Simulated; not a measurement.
An input meant for tetramethylammonium hexafluorophosphate (C₄H₁₂F₆NP) (charge 0, singlet).

```yaml
crystal:
  periodic: [false, false, false]
  atoms:
    - {symbol: C, position_ang: [-1.804638, 0.994214, -1.753237]}
    - {symbol: N, position_ang: [-0.727327, 0.626594, -0.791127]}
    - {symbol: C, position_ang: [0.246389, -0.299023, -1.465259]}
    - {symbol: C, position_ang: [-1.336893, -0.038548, 0.411064]}
    - {symbol: C, position_ang: [-0.000076, 1.858270, -0.342286]}
    - {symbol: H, position_ang: [-2.331491, 0.081108, -2.058883]}
    - {symbol: H, position_ang: [-2.504701, 1.682774, -1.262701]}
    - {symbol: H, position_ang: [-1.354380, 1.477621, -2.629974]}
    - {symbol: H, position_ang: [0.632624, 0.211218, -2.357445]}
    - {symbol: H, position_ang: [1.044422, -0.536100, -0.753089]}
    - {symbol: H, position_ang: [-0.284239, -1.218185, -1.742030]}
    - {symbol: H, position_ang: [-2.106561, 0.634365, 0.811588]}
    - {symbol: H, position_ang: [-1.779578, -0.991196, 0.095621]}
    - {symbol: H, position_ang: [-0.554578, -0.232216, 1.154163]}
    - {symbol: H, position_ang: [-0.718903, 2.527624, 0.147719]}
    - {symbol: H, position_ang: [0.435221, 2.348445, -1.222876]}
    - {symbol: H, position_ang: [0.782778, 1.542312, 0.359291]}
    - {symbol: F, position_ang: [0.743132, -2.124304, 0.790409]}
    - {symbol: P, position_ang: [1.792094, -1.554336, 1.943605]}
    - {symbol: F, position_ang: [0.485673, -1.041025, 2.801841]}
    - {symbol: F, position_ang: [1.750576, -0.070510, 1.136596]}
    - {symbol: F, position_ang: [1.771542, -2.979846, 2.690634]}
    - {symbol: F, position_ang: [2.785816, -0.911144, 3.037751]}
    - {symbol: F, position_ang: [3.033088, -1.988113, 0.998624]}
basis:
  gaussian: {orbitals: "6-31G*", nuclear_model: gaussian}
magnetization: {spin_polarized: true, initial_magnetization: 1}
hamiltonian: {xc: {name: LC-wPBE}}
scf: {omitted_lower_state_checks: [starts]}
output: {forces: true}
```

```sh
$ dft run in.yaml --threads 6 --pin off --events-out ev --progress --plain --max-ram 7833MiB
```

**Question.** Predict how the program answers.

**Answer.** The input was rejected before any iteration. The number of unpaired electrons doesn't fit the electron count.
```
Error: a molecule whose nuclei and cores have a total charge of 112 cannot have a net charge of 0 together with 1 unpaired electrons
```

Cost: the run behind this (24 atoms in its input) lasted 0.05 s of wall time on 6 threads of Intel Xeon at 2.5 GHz. The host was shared with other jobs. The program was a development build.
